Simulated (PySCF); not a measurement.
## Spinor energies of No⁹⁸⁺ (nobelium, charge +98)

Start: [He] 2s2. Calculated with PySCF 2.14 in an uncontracted even-tempered set (16 s from 110 bohr⁻², ratio 2.4; 14 p from 140 bohr⁻², ratio 2.4; 5 d from 450 bohr⁻², ratio 2.6; 4 f from 670 bohr⁻², ratio 2.6): generalised Hartree-Fock with the X2C-1e Hamiltonian and a Gaussian nucleus; one run each with spin-orbit coupling (SO) switched off, then screened by Boettger's factors.

| spinor shell | electrons | ε, spin-free (eV) | ε, screened SO (eV) | weight of nominal j (screened SO) | rms radius, screened SO (bohr) |
| --- | --- | --- | --- | --- | --- |
| 1s1/2 | 2 | -165110.1 | -165110.1 | 1.000 | 0.0128 |
| 2s1/2 | 2 | -42155.6 | -42155.6 | 1.000 | 0.0507 |

```
   quantity     spin-free   screened SO
E (hartree)  -15459.79197  -15459.79197
        M_J             0             0
       ⟨J²⟩         0.000         0.000
       ⟨L²⟩         0.000         0.000
       ⟨S²⟩         0.000         0.000
```

Breit and QED terms are absent; they matter most for the inner s and p1/2 levels.

Densities and radii are taken from the X2C orbitals without a picture-change correction, which distorts them close to the nucleus.

Without spin-orbit coupling the j labels of p, d and f shells carry no meaning; the spin-free column gives the mean over the occupied spinors of each nl shell.
